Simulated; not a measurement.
Z-matrix (Å, degrees):
```
C
H 1 1.0919
N 1 1.4336 2 116.99
H 3 1.0129 1 110.16 2 -68.19
C 3 1.4560 4 110.43 1 -126.30
H 5 1.0908 3 109.58 4 -53.78
H 5 1.0915 6 107.99 3 118.91
H 5 1.1013 6 108.37 7 116.30
C 1 1.4984 2 116.48 3 -146.91
H 9 1.0812 1 116.61 2 146.49
H 9 1.0814 10 115.17 1 145.22
C 1 1.5021 2 115.80 3 145.05
H 12 1.0812 1 116.47 2 -145.44
H 12 1.0814 13 115.26 1 -145.48
```
Charge 0, spin multiplicity 1.

Method: frozen-core CCSD(T)/def2-TZVPP // B3LYP-D3(BJ)/def2-TZVP.

The HF energy is -211.19449 Ha and the MP2 correlation energy is -0.89742 Ha.

Question: Estimate the CCSD correlation energy, the (T) correction, the total energy and the T1 diagnostic.

Answer: 
* **CCSD correlation energy**: -0.94139 Ha
* **(T) correction**: -0.03855 Ha
* **CCSD(T) total energy**: -212.17443 Ha
* **T1 diagnostic**: 0.009
